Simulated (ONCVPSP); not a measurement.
## Logarithmic derivatives: Ra (Z = 88), ONCV

```
Element                 : radium
Generator               : ONCVPSP 4.0.1
Type                    : optimised norm-conserving Vanderbilt (ONCV)
Functional              : LDA (Perdew-Zunger)
Relativity              : scalar-relativistic
Frozen core             : [Xe] 4f14 5d10
Valence charge          : 10
Reference configuration : 6s2 6p6 7s2
Partial waves           : 6s+7s: rc 2.50 bohr, ncon 4, nbas 8, qcut 5.7 1/bohr, 2 projectors; 6p: rc 2.55 bohr, ncon 4, nbas 8, qcut 6.8 1/bohr, 2 projectors, debl 1.1 Ha; d scattering state at 0.37 Ha: rc 2.50 bohr, ncon 4, nbas 8, qcut 4.4 1/bohr, local
Local potential         : the d channel
Core correction         : Teter function, fcfact 1.75, rcfact 1.75
```

In the d channel the program set the typed energies aside and used 0.050 Ha.

The phase is arctan(r·R′/R) of the radial function R(r), unwrapped; energies in Ha, scanned from -3 to 5 Ha. A pole is an energy at which the radial function vanishes at the test radius. The pseudo phase is shifted by a multiple of π to meet the all-electron one at the reference energy, and phase errors are pseudo minus all-electron; the curves can meet again beyond the range given. Levels narrower than the energy grid can be missing from the lists of poles.

```tsv
channel	radius (bohr)	reference energy (Ha)	poles, all-electron	poles, pseudo	unbroken range about the reference energy with phases within 0.05 rad	phase error 1 Ha above the reference energy (rad)
s	2.54	-0.13	-1.03, 3.32	-1.03, 3.49	below 4.8	+0.015
p	2.59	-0.61	-0.07, 4.30	-0.07, 4.52	the whole range	+0.000
d	2.54	0.05	-2.53, 1.43	1.34	-2.4 to 2.0	-0.012
```

Note: ghosts flagged at negative energy: s at -170.0 eV, p at -2427.5 eV; no localised positive-energy state flagged. A true bound ghost makes a file unfit for plane-wave use.

Phases in the s channel:

| E (Ha) | all-electron | pseudo |
| --- | --- | --- |
| -2.98 | 1.320 | 1.321 |
| -2.76 | 1.296 | 1.297 |
| -2.54 | 1.265 | 1.265 |
| -2.32 | 1.218 | 1.219 |
| -2.10 | 1.139 | 1.140 |
| -1.88 | 0.974 | 0.975 |
| -1.66 | 0.428 | 0.430 |
| -1.44 | -0.938 | -0.938 |
| -1.22 | -1.423 | -1.423 |
| -1.00 | -1.587 | -1.587 |
| -0.78 | -1.679 | -1.679 |
| -0.56 | -1.750 | -1.750 |
| -0.34 | -1.821 | -1.821 |
| -0.12 | -1.907 | -1.907 |
| 0.10 | -2.028 | -2.028 |
| 0.32 | -2.232 | -2.231 |
| 0.54 | -2.632 | -2.627 |
| 0.76 | -3.322 | -3.308 |
| 0.98 | -3.912 | -3.898 |
| 1.20 | -4.214 | -4.203 |
| 1.42 | -4.372 | -4.363 |
| 1.64 | -4.466 | -4.458 |
| 1.86 | -4.529 | -4.521 |
| 2.08 | -4.575 | -4.567 |
| 2.30 | -4.610 | -4.601 |
| 2.52 | -4.638 | -4.629 |
| 2.74 | -4.662 | -4.652 |
| 2.96 | -4.682 | -4.672 |
| 3.18 | -4.701 | -4.690 |
| 3.40 | -4.719 | -4.706 |
| 3.62 | -4.736 | -4.721 |
| 3.84 | -4.753 | -4.736 |
| 4.06 | -4.772 | -4.750 |
| 4.28 | -4.791 | -4.766 |
| 4.50 | -4.814 | -4.781 |
| 4.72 | -4.841 | -4.799 |
| 4.94 | -4.875 | -4.819 |

Run time: the ONCVPSP run behind this needed 4.1 s of wall time on one thread (processor not recorded).
